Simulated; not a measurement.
The gradient vanishes at this geometry of PH4 (point group C4v).

```xyz
5

P      0.0000     0.0000     0.5594
H      1.3145     0.0000    -0.1399
H      0.0000     1.3145    -0.1399
H     -1.3145     0.0000    -0.1399
H      0.0000    -1.3145    -0.1399
```
Charge 0, spin multiplicity 2.

Task: Minimum or saddle, according to frozen-core CCSD(T)/def2-TZVP, unrestricted as run?

Result: First-order saddle, 1086i cm⁻¹. Harmonic wavenumbers (cm⁻¹): 1086i, 570, 570, 977, 1251, 1629, 1847, 1847, 2059. The lowest imaginary mode moves mainly H2, H3, H4, H5. Stepping along it and relaxing lowers the energy by 28.2 kcal/mol: the bonds are kept, in a shape that is four-coordinate with largest angles of 171° and 100° (that point against this one: H–P 1.41/1.52 against 1.49 Å; sorted bond angles differing by up to 47°), and the point group is then C2v (minimum). At the final point <S²> of the reference = 0.78.
